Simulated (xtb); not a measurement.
CH$_{2}$NS, doublet, from a rough starting geometry.

Input for xtb:
```
$ xtb mol.xyz --gfn 2 --uhf 1 --opt vtight --json

# file mol.xyz
5

N     -0.57990908    -0.01894592    -0.03387541
C      0.58287167    -0.54097125    -0.04780414
S      2.05126566     0.14739000    -0.07227037
H     -0.85147697     0.97124961     0.03938722
H     -1.39066801    -0.62615330     0.03061859
```

Q: What does this run give for the total energy at the end of the optimisation, dipole moment?

A: 
```json
{
  "total_energy_at_the_end_of_the_optimisation": "-9.2426 Eh",
  "dipole_moment": "4.36 D"
}
```
